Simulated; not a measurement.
## One elementary step

Start structure (C2H4BrF, closed shell), relaxed at PBE0-D4/def2-TZVP:

Br1  (-1.560, -1.503, 0.504)
C2  (-0.496, -0.170, -0.451)
H3  (-0.216, -0.657, -1.385)
F4  (-1.298, 0.888, -0.747)
C5  (0.674, 0.275, 0.372)
H6  (1.238, 1.022, -0.192)
H7  (1.324, -0.571, 0.592)
H8  (0.333, 0.716, 1.309)
(Å)

The step: C₂H₄BrF (CC(F)Br) → C₂H₃F (C=CF) + HBr; bonds formed: Br1–H8; bonds broken: Br1–C2, C5–H8. Basis: def2-TZVPP and def2-QZVPP; cores frozen in the correlated methods. Filled d shells of the heavier atoms are correlated. The def2 sets are not built for correlating such inner shells, so the correlated values are less sure here. Extrapolation: Hartree–Fock as exp(−7.88 √X), correlation as X^−2.97. Energies below are by CCSD(T) at an estimated basis limit (MP2 extrapolated from triple and quadruple zeta, plus CCSD(T) − MP2 in triple zeta).

Task: What are the electronic barrier and the energy of the step, from the start structure to the end structure? (To be estimated.)

Result: Computed: Barrier 57.41 kcal/mol; step energy 21.12 kcal/mol (uphill); reverse barrier, their difference, 36.28 kcal/mol. Barrier and step energy count from the start structure, the reverse barrier from the end structure.

The saddle point: One imaginary mode of 1208i cm⁻¹.
```tsv
pair	start (Å)	saddle (Å)	end (Å)
Br1–H8	3.03	1.96	1.43
Br1–C2	1.96	2.85	3.93
C5–H8	1.09	1.23	2.31
```

Zero-point energy (harmonic, PBE0-D4): ZPE is 36.66 kcal/mol at the start and 32.44 kcal/mol at the saddle, so the barrier goes from 57.41 to 53.18 kcal/mol.

First-order rate constant out of the start structure at 698 K by transition-state theory, with harmonic vibrational free energies alone and no tunnelling: ΔA‡ = 52.26 kcal/mol, so k = (kB T/h) exp(−ΔA‡/kB T) ≈ 10^-3 s⁻¹ (an order of magnitude at best: rotation, the number of equivalent paths and anharmonicity are left out).

T1 diagnostic: at most 0.022.

For scale, one of the runs: CCSD(T)/def2-TZVPP, 197 basis functions, launched by `dft run in.yaml --threads 4 --pin off --events-out ev --progress --plain --max-ram 9574MiB`. Time: 75 s of wall clock on 4 CPU threads of an Arm Neoverse V2; the host was shared. Peak host memory: 2.6 GiB.
